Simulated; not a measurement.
The thulium ion Tm2+, configuration [Kr] 4d10 4f13 5s2 5p5.5 5d0.5 (fractional occupations, a model configuration).

Calculated with a radial shooting solver on a logarithmic mesh with Libxc functionals: Dirac Kohn-Sham, PBE, spin-unpolarised, spherical densities, point nucleus; open shells are shared between the two j in proportion to 2j + 1.

Energy parts (eV):
| part | energy |
|---|---|
| total | -369556.65 |
| kinetic | 409297.60 |
| electron-nucleus | -915077.12 |
| Hartree | 144019.01 |
| exchange-correlation | -7796.14 |

Orbitals (lengths in bohr, moments of r in powers of bohr; r(90%) holds 90 % of the orbital's charge):
orbital     occ.  eigenvalue (eV)       <r^4>  r(90%)
1s1/2          2        -59235.83   8.076e-07  0.0363
2s1/2          2        -10001.33   0.0001243   0.131
2p1/2          2        -9532.657  0.00007589   0.116
2p3/2          4        -8552.364   0.0001047   0.126
3s1/2          2        -2259.939    0.004691   0.324
3p1/2          2        -2053.920    0.004199   0.316
3p3/2          4        -1846.911    0.005334   0.335
3d3/2          4        -1495.873    0.003726   0.307
3d5/2          6        -1450.635    0.004011   0.313
4s1/2          2        -458.0424      0.1143   0.716
4p1/2          2        -375.2297      0.1279   0.737
4p3/2          4        -328.5452      0.1633   0.784
4d3/2          4        -192.4264      0.2260   0.851
4d5/2          6        -183.9384      0.2448   0.868
5s1/2          2         -69.3991       4.298    1.77
5p1/2    1.83333         -46.9480       7.337    2.03
5p3/2    3.66667         -41.1112       9.968    2.19
4f5/2    5.57143         -19.8025       2.205    1.37
4f7/2    7.42857         -18.5980       2.528    1.41
6s1/2          0         -15.6031       204.0    4.67
5d3/2        0.2         -14.4749       76.58    3.68
5d5/2        0.3         -14.0854       84.40    3.77
6p1/2          0         -11.3773       419.8    5.60
6p3/2          0         -10.6891       516.8    5.89

The highest occupied level is 5d5/2 at -14.085 eV. The configuration is held as typed, so some empty levels lie below it. Summed over all electrons, <r^2> = 38.31 bohr^2, which gives a Langevin (diamagnetic) susceptibility term of -30.3 x 10^-6 cm^3/mol.

The run behind this took 0.3 s of wall time on one thread (processor not recorded).
